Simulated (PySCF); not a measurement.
Level of theory: PySCF with M06-2X/def2-TZVP // B3LYP-D3(BJ)/def2-TZVP. All species are isolated molecules in the gas phase. One relaxed conformer stands for a flexible species; it need not be the lowest. Delta-SCF ions had no search for a lower state. Excitations are Tamm–Dancoff values on a coarser integration grid. The basis has no diffuse functions, so Rydberg states are missing or too high.

Reference species (SMILES): `COC1CC1` (C–O–C–C torsion 83°) (neutral, multiplicity 1).

| Property | Result |
|---|---|
| vertical ionisation energy (Delta-SCF) | 9.62 eV |
| T1 excitation (TDA) | 7.65 eV |
| S1 excitation (TDA) | 7.86 eV |

Changed species: `[SiH3]C1CC1` (X = silyl; the reference has X = methoxy).

Q: Give the shifts of the vertical ionisation energy (Delta-SCF), T1 excitation (TDA) and S1 excitation (TDA).

A: the vertical ionisation energy (Delta-SCF) rises by 0.92 eV, to 10.54 eV; the T1 excitation (TDA) rises by 0.20 eV, to 7.85 eV; the S1 excitation (TDA) rises by 0.29 eV, to 8.15 eV.
